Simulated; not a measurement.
Consider the ligand exchange at a B–C bond: `BC(F)OC#C` + `CC(O)[SeH]` → `B[Se]C(C)O` + `C#COCF`.

Calculated with an electronic-structure code (gas phase, PBE0-D4/def2-TZVP geometries, no zero-point term in ΔE). CCSD(T)/CBS adds triple-zeta CCSD(T) − MP2 to the extrapolated MP2 energy (def2 sets, frozen cores). Functionals use def2-TZVPP. B3LYP here is the variant with VWN-RPA as its local correlation; programs differ in this. For Se outer-core shells are correlated without core-valence functions, which leaves a few kJ/mol of doubt a bond. Scalar relativity is left out up to krypton. One conformer a species, not always the lowest.

| level | ΔE (kcal/mol) |
| --- | --- |
| ωB97M-V | -28.7 |
| r2SCAN | -31.8 |
| B3LYP | -29.3 |
| MP2/def2-TZVPP | -31.8 |
| SCS-MP2/def2-TZVPP | -30.1 |
| HF/def2-QZVPP | -26.4 |
| MP2/def2-QZVPP | -31.6 |
| HF/CBS(def2) | -26.3 |

Task: What does CCSD(T)/CBS give? (Estimate.)

Result: Computed: -30.3 kcal/mol. The listed levels differ from it by 1.6, -1.5, 1.0, -1.5, 0.2, 3.9, -1.3, 4.0 kcal/mol.

Largest T1 diagnostic among the species: 0.013.

In def2-TZVPP, CCSD(T) changes the Hartree–Fock value by −3.8 kcal/mol (the triples alone add −1.0 kcal/mol) and MP2 changes it by −5.2 kcal/mol.

CCSD(T)/CBS has its own doubt, a few kJ/mol and more with outer-core shells, so smaller differences from it don't rank the levels.

Wall-clock times of runs on species here (8 to 12 atoms): PBE0-D4/def2-TZVPP single point (4 runs), 2.2 to 3.7 s each; wB97M-V/def2-TZVPP single point (4 runs), 8.5 to 15 s each; PBE0-D4/def2-TZVP relaxation (4 runs), 23 s to 4 min each; CCSD(T)/def2-TZVPP single point (4 runs), 1.7 to 5.7 min each. They ran on 2 to 4 threads of Arm Neoverse V1 or Arm Neoverse V2. The hosts were shared with other jobs. The program was a development build.
